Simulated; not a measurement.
Gas-phase electronic energies from the program, PBE0-D4/def2-TZVP geometries. CCSD(T)/CBS is the MP2 limit (def2-TZVPP, def2-QZVPP) plus CCSD(T) − MP2 in def2-TZVPP, frozen cores. This one scheme is used for every species. DFT in def2-TZVPP. B3LYP here is the variant with VWN-RPA as its local correlation; programs differ in this. Each species was taken in one conformer, which may not be the lowest.

Consider the formal exchange of groups at the Al–Cl bond: `O[CH2][AlH][Cl]` + `C[SiH2]C=N` → `C[SiH2][AlH][CH2]O` + `N=CCl`.

(1) Is it downhill or uphill in electronic energy at CCSD(T)/CBS, and by how much? (An estimate is asked.)

(2) What do these levels give: B2PLYP, r2SCAN, B3LYP, SCS-MP2/def2-TZVPP, HF/def2-QZVPP, MP2/def2-QZVPP? (An estimate is asked.)

Largest T1 diagnostic among the species: 0.012.

## Answers

(1) Computed: Uphill: ΔE = +197.6 kJ/mol.

(2) Computed: B2PLYP 195.2, r2SCAN 188.9, B3LYP 189.8, SCS-MP2/def2-TZVPP 199.7, HF/def2-QZVPP 209.9, MP2/def2-QZVPP 203.9 kJ/mol.

From PBE to PBE0 (25 % exact exchange), in def2-TZVPP and without D4, ΔE moves by +9.1 kJ/mol. In def2-TZVPP, CCSD(T) changes the Hartree–Fock value by −15.8 kJ/mol (the triples alone add −2.6 kJ/mol) and MP2 changes it by −8.0 kJ/mol.

Wall times of runs on species here (5 to 14 atoms): PBE0-D4/def2-TZVPP single point (4 runs), 1.2 to 5.5 s each; CCSD(T)/def2-TZVPP single point (4 runs), 8 s to 15 min each. They ran on 2 to 4 threads of Arm Neoverse V1 or Intel Xeon at 2.6 GHz. The hosts were shared, so the times are rough. The program was a development build.
